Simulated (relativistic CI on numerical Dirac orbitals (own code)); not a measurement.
Calculated levels, Hs LXXI

Method of calculation: Dirac-Coulomb-Breit CI, orbitals from a KLI potential per configuration, QED by a radiative potential, unscaled Slater integrals (own radial code, finite nucleus).

Configuration list (outside the closed core [Ar] 3d10): 4s²4p⁶4d², 4s²4p⁶4d4f, 4s²4p⁵4d³, 4s²4p⁵4d²4f, 4s4p⁶4d³, 4s4p⁶4d²4f, 4s²4p⁶4f5s, 4s²4p⁶4d5s, 4s²4p⁶4d5p, 4s²4p⁶4f², 4s²4p⁵4f³, 4s4p⁶4f³, 4s²4p⁶4f5p, 4s²4p⁵4f²5p, 4s4p⁶4f²5p. Double excitations out of closed p, d and f shells are left out; levels of such configurations are missing from the list, as are those of other unlisted configurations, and high levels can miss mixing partners.

The lowest level is 4s²4p⁶4d² ³F2, with 69 % of that term; Hund's rules for 4s²4p⁶4d² give ³F with J = 2, in agreement.

```
No.  Configuration  Term  J   E (Ry)    %  Landé g         jj configuration (%)
  1      4s²4p⁶4d²    ³F  2   0.0000   69    0.775                4d3/2^2 (100)
  2      4s²4p⁶4d²    ³P  0   1.1909   64                          4d3/2^2 (99)
  3      4s²4p⁶4d²    ³F  3   9.7426  100    1.071            4d3/2 4d5/2 (100)
  4      4s²4p⁶4d²    ³P  2  10.2435   50    1.160            4d3/2 4d5/2 (100)
  5      4s²4p⁶4d²    ³P  1  10.4543  100    1.490            4d3/2 4d5/2 (100)
  6      4s²4p⁶4d²    ¹G  4  10.4576   76    1.046             4d3/2 4d5/2 (99)
  7      4s²4p⁶4d²    ³F  4  19.8870   76    1.180                 4d5/2^2 (99)
  8      4s²4p⁶4d²    ¹D  2  20.3176   48    1.194                4d5/2^2 (100)
  9      4s²4p⁶4d²    ¹S  0  21.5208   64                          4d5/2^2 (99)
 10     4p⁵4d³(2D)   ³D°  2  21.6269   28    1.076         4p3/2^3 4d3/2^3 (99)
 11     4p⁵4d³(2D)   ³P°  1  22.0309   24    1.034         4p3/2^3 4d3/2^3 (98)
 12     4p⁵4d³(2D)   ³P°  0  22.0831   51                  4p3/2^3 4d3/2^3 (99)
 13     4p⁵4d³(2D)   ³F°  3  22.2302   26    1.056         4p3/2^3 4d3/2^3 (99)
 14     4p⁵4d³(4F)   ⁵F°  3  30.7794   37    1.255   4p3/2^3 4d3/2^2 4d5/2 (99)
 15     4p⁵4d³(4P)   ⁵S°  2  31.1212   24    1.451   4p3/2^3 4d3/2^2 4d5/2 (99)
 16     4p⁵4d³(4F)   ⁵G°  4  31.1419   31    1.176   4p3/2^3 4d3/2^2 4d5/2 (99)
 17     4p⁵4d³(4F)   ⁵D°  2  31.4687   37    1.134   4p3/2^3 4d3/2^2 4d5/2 (98)
 18     4p⁵4d³(4F)   ⁵D°  1  31.4829   40    1.016   4p3/2^3 4d3/2^2 4d5/2 (99)
 19     4p⁵4d³(2F)   ³G°  5  31.6091   34    1.127   4p3/2^3 4d3/2^2 4d5/2 (99)
 20     4p⁵4d³(4F)   ⁵D°  0  31.6293   41            4p3/2^3 4d3/2^2 4d5/2 (99)
 21     4p⁵4d³(2G)   ³H°  6  31.6439   42    1.096  4p3/2^3 4d3/2^2 4d5/2 (100)
 22     4p⁵4d³(2G)   ³F°  4  31.6563   28    1.063   4p3/2^3 4d3/2^2 4d5/2 (98)
 23     4p⁵4d³(4F)   ³G°  3  31.6657   43    1.034   4p3/2^3 4d3/2^2 4d5/2 (99)
 24     4p⁵4d³(4F)   ³G°  4  32.0794   34    1.086   4p3/2^3 4d3/2^2 4d5/2 (99)
 25     4p⁵4d³(4P)   ³D°  2  32.1630   33    1.200   4p3/2^3 4d3/2^2 4d5/2 (99)
 26     4p⁵4d³(2P)   ³S°  1  32.1757   32    1.602   4p3/2^3 4d3/2^2 4d5/2 (99)
 27     4p⁵4d³(4F)   ³G°  3  32.3005   27    1.120   4p3/2^3 4d3/2^2 4d5/2 (98)
 28     4p⁵4d³(2G)   ¹H°  5  32.5942   32    1.059  4p3/2^3 4d3/2^2 4d5/2 (100)
 29     4p⁵4d³(2H)   ³G°  3  32.8186   39    0.853   4p3/2^3 4d3/2^2 4d5/2 (65)
 30     4p⁵4d³(2D)   ³F°  4  33.0975   44    1.188   4p3/2^3 4d3/2^2 4d5/2 (99)
 31     4p⁵4d³(2G)   ³F°  2  33.2133   26    0.995   4p3/2^3 4d3/2^2 4d5/2 (79)
 32     4p⁵4d³(2D)   ³P°  2  33.4188   23    1.050   4p3/2^3 4d3/2^2 4d5/2 (79)
 33     4p⁵4d³(2D)   ³D°  3  33.9210   47    1.224   4p3/2^3 4d3/2^2 4d5/2 (99)
 34     4p⁵4d³(2F)   ³D°  1  34.3363   25    0.908   4p3/2^3 4d3/2^2 4d5/2 (61)
 35     4p⁵4d³(4P)   ³D°  1  34.5139   42    0.758   4p3/2^3 4d3/2^2 4d5/2 (98)
 36     4s²4p⁶4d4f   ³H°  4  34.7391   82    0.828             4d3/2 4f5/2 (99)
 37     4s²4p⁶4d4f   ³F°  2  36.5878   34    0.816             4d3/2 4f5/2 (59)
 38     4s²4p⁶4d4f   ³G°  3  38.0881   50    0.842             4d3/2 4f5/2 (59)
 39     4s²4p⁶4d4f   ³G°  4  38.1985   38    1.071             4d3/2 4f7/2 (91)
 40     4s²4p⁶4d4f   ³F°  3  38.5619   37    1.145             4d3/2 4f7/2 (82)
 41     4s²4p⁶4d4f   ³D°  1  38.6327   27    0.934             4d3/2 4f5/2 (60)
 42     4s²4p⁶4d4f   ³H°  5  38.7901   56    1.040             4d3/2 4f7/2 (90)
 43     4s²4p⁶4d4f   ³P°  2  38.9650   46    1.329             4d3/2 4f7/2 (85)
 44     4p⁵4d³(4F)   ⁵F°  4  40.5880   31    1.257   4p3/2^3 4d3/2 4d5/2^2 (99)
 45     4p⁵4d³(4F)   ⁵G°  5  40.9365   48    1.221   4p3/2^3 4d3/2 4d5/2^2 (98)
 46     4p⁵4d³(2D)   ³D°  2  40.9895   32    1.162   4p3/2^3 4d3/2 4d5/2^2 (98)
 47     4p⁵4d³(4F)   ⁵G°  6  41.1846   47    1.174   4p3/2^3 4d3/2 4d5/2^2 (99)
 48     4p⁵4d³(2D)   ³P°  1  41.5254   61    1.485   4p3/2^3 4d3/2 4d5/2^2 (99)
 49     4p⁵4d³(2H)   ³I°  7  41.5562  100    1.131  4p3/2^3 4d3/2 4d5/2^2 (100)
 50     4p⁵4d³(2D)   ³F°  4  41.5565   27    1.200   4p3/2^3 4d3/2 4d5/2^2 (99)
 51     4p⁵4d³(2H)   ³G°  3  41.5789   24    1.136   4p3/2^3 4d3/2 4d5/2^2 (98)
 52     4p⁵4d³(4F)   ³G°  5  41.6287   37    1.150   4p3/2^3 4d3/2 4d5/2^2 (99)
 53     4p⁵4d³(2P)   ³D°  2  41.7725   29    1.379   4p3/2^3 4d3/2 4d5/2^2 (93)
 54     4p⁵4d³(2D)   ³D°  3  41.9335   34    1.269   4p3/2^3 4d3/2 4d5/2^2 (98)
 55     4p⁵4d³(2F)   ³F°  4  42.1390   30    1.146   4p3/2^3 4d3/2 4d5/2^2 (98)
 56     4p⁵4d³(2F)   ³F°  3  42.2145   38    1.261   4p3/2^3 4d3/2 4d5/2^2 (96)
 57     4p⁵4d³(2H)   ³H°  6  42.2556   69    1.105  4p3/2^3 4d3/2 4d5/2^2 (100)
 58     4p⁵4d³(4P)   ³D°  1  42.2887   55    0.804  4p3/2^3 4d3/2 4d5/2^2 (100)
 59     4p⁵4d³(2F)   ³G°  5  42.3047   58    1.114   4p3/2^3 4d3/2 4d5/2^2 (91)
 60     4p⁵4d³(2H)   ³G°  4  42.3229   32    1.098   4p3/2^3 4d3/2 4d5/2^2 (82)
 61     4p⁵4d³(2D)   ³P°  0  42.4038   76            4p3/2^3 4d3/2 4d5/2^2 (97)
 62     4p⁵4d³(2F)   ³F°  2  42.6382   41    0.940   4p3/2^3 4d3/2 4d5/2^2 (98)
 63     4p⁵4d³(2D)   ³F°  4  43.0078   36    1.114   4p3/2^3 4d3/2 4d5/2^2 (85)
 64     4s²4p⁶4d4f   ³F°  3  43.2047   20    1.079   4p3/2^3 4d3/2 4d5/2^2 (70)
 65     4p⁵4d³(2F)   ³D°  2  43.3169   25    1.016   4p3/2^3 4d3/2 4d5/2^2 (62)
 66     4p⁵4d³(2H)   ¹H°  5  43.4092   35    1.065   4p3/2^3 4d3/2 4d5/2^2 (81)
 67     4p⁵4d³(4F)   ³F°  3  43.5781   37    1.080   4p3/2^3 4d3/2 4d5/2^2 (83)
 68     4p⁵4d³(2D)   ³D°  1  43.6495   37    1.074   4p3/2^3 4d3/2 4d5/2^2 (98)
 69     4p⁵4d³(2F)   ³D°  1  43.8020   29    1.037   4p3/2^3 4d3/2 4d5/2^2 (62)
 70     4p⁵4d³(2D)   ³P°  0  43.8357   55            4p3/2^3 4d3/2 4d5/2^2 (66)
```

Energies count from the lowest computed level; ° marks odd parity. Percentages are summed over parent terms; the parents shown are those of the largest component, closed shells are left out there. Filled j subshells are mostly left out of the jj labels.

The mean weight of the leading LS term, summed over parents, in these 70 levels is 44 %, and that of the leading jj configuration (from the same eigenvectors) 92 %, so jj coupling describes them better and the LS labels are nominal.

At this charge energies of transitions that change n are usually good to better than 1 %, and those within a shell (Δn = 0) to a few per cent.

LS names give the leading component of a level, which can be under half, so a name can repeat, a term be missing and a line seem to break the LS rules.

The run behind this needed 2.2 s on one thread of Arm Neoverse N1. The host was shared with other jobs, which can slow a run.
